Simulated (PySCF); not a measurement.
Ranking problems on computed properties.

Each SMILES stands for a single optimised conformer of the isolated species, non-relativistic unless stated; the electronic structure was computed with PySCF and density fitting.

The conformers computed, where there is a choice (atom-mapped SMILES and torsion angles):
- `[O-:1][CH:2][NH:3][SiH:4]1[CH2:5][SiH2:6][CH2:7]1`: O1–C2–N3–Si4 179°, C2–N3–Si4–C5 49°
- `[F:1][CH:2]([F:3])[O:4][C@@H:5]1[CH2:6][S:7][SiH:8][S:9]1`: F1–C2–O4–C5 -174°, C2–O4–C5–C6 -173°
- `[CH3:1][CH2:2][O:3][C:4]([F:5])([F:6])[CH:7][SH:8]`: C1–C2–O3–C4 180°, C2–O3–C4–F5 -55°, O3–C4–C7–S8 -175°, H–S8–C7–C4 8°
- `[CH3:1][CH2:2][SiH2:3][CH2:4][CH3:5]`: C1–C2–Si3–C4 -176°, C2–Si3–C4–C5 70°

The conformers of `F[C](F)O[C@H]1CS[SiH2]S1` [doublet state] aren't listed.

Question: Rank by isotropic g value, highest first (unrestricted B3LYP/pcH-1, mean-field spin–orbit at GFN2-xTB geometries).
A. `S1[C@@H](CS[SiH]1)OC(F)F` [radical]
B. `FC(F)([CH]S)OCC` [radical]
C. `C1[C@@H](S[SiH2]S1)O[C](F)F` [radical]
D. `[O-][CH]N[SiH]1C[SiH2]C1` [radical]

Answer: A (2.00837), D (2.00537), B (2.00487), C (2.00343).

Q: By how much do the two ends of that ranking differ?

A: By 0.00494, between `FC(F)O[C@@H]1CS[SiH]S1` [doublet state] and `F[C](F)O[C@H]1CS[SiH2]S1` [doublet state].

Question: Rank by smallest rotational constant, lowest first (GFN2-xTB).
A. `N#Cc1ccno1`
B. `[SiH]1S[C@H](OC(F)F)CS1` [radical]
C. `[O-][CH]N[SiH]1C[SiH2]C1` [radical]
D. `CC[SiH2]CC`

Answer: B (0.479 GHz), C (0.884 GHz), D (1.617 GHz), A (1.699 GHz).

Q: Give the two extremes of that set in cm⁻¹.

A: `FC(F)O[C@@H]1CS[SiH]S1` [doublet state]: 0.0160 cm⁻¹; `N#Cc1ccno1`: 0.0567 cm⁻¹.

Cost: 6 timed runs behind this (inputs of 9 to 17 atoms) took 18 s to 3.3 min of wall time each (median 95 s), on one thread of Arm Neoverse V1 or Arm Neoverse V2 (where recorded). Some hosts were shared with other jobs, which can slow a run.
